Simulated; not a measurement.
Results of a calculation; reference values are marked as such.
All-electron atom: Zn2+ in [Ar] 3d9 4p1 (not the ground configuration). Level of theory: scalar-relativistic Kohn-Sham, PBE, spin-polarised, spherical densities, finite nucleus; open shells are filled with parallel spins first; Fermi nuclear charge, rms radius 3.9283 fm (a radial shooting solver on a logarithmic mesh with Libxc functionals).

Unscreened Slater integrals over Kohn-Sham orbitals (cm^-1). They are taken over the spin-up orbitals.

| integral | value |
|---|---|
| F0(4p,4p) | 78428 |
| F2(4p,4p) | 41611 |
| F0(4p,3d) | 100850 |
| F2(4p,3d) | 21795 |
| G1(4p,3d) | 8883.7 |
| G3(4p,3d) | 7550.9 |
| F0(4p,3p) | 102150 |
| F2(4p,3p) | 18371 |
| G0(4p,3p) | 4590.6 |
| G2(4p,3p) | 5239.6 |
| F0(4p,3s) | 102430 |
| G1(4p,3s) | 5183.9 |
| F0(3d,3d) | 246070 |
| F2(3d,3d) | 113650 |
| F4(3d,3d) | 70666 |
| F0(3d,3p) | 261470 |
| F2(3d,3p) | 123340 |
| G1(3d,3p) | 152000 |
| G3(3d,3p) | 92405 |
| F0(3d,3s) | 266230 |
| G2(3d,3s) | 115390 |
| F0(3p,3p) | 280870 |
| F2(3p,3p) | 140270 |
| F0(3p,3s) | 286130 |
| G1(3p,3s) | 189260 |
| F0(3s,3s) | 291880 |

Derived for the open shells (J is the average intra-shell exchange parameter used in DFT+U). 3d: Racah B = F2/49 - 5 F4/441 = 1518 cm^-1, C = 35 F4/441 = 5608 cm^-1, C/B = 3.69, F4/F2 = 0.622, J = (F2 + F4)/14 = 13170 cm^-1. 4p: J = F2/5 = 8322 cm^-1.

Run time: the calculation behind this needed 0.12 s (wall time) on one thread (processor not recorded).
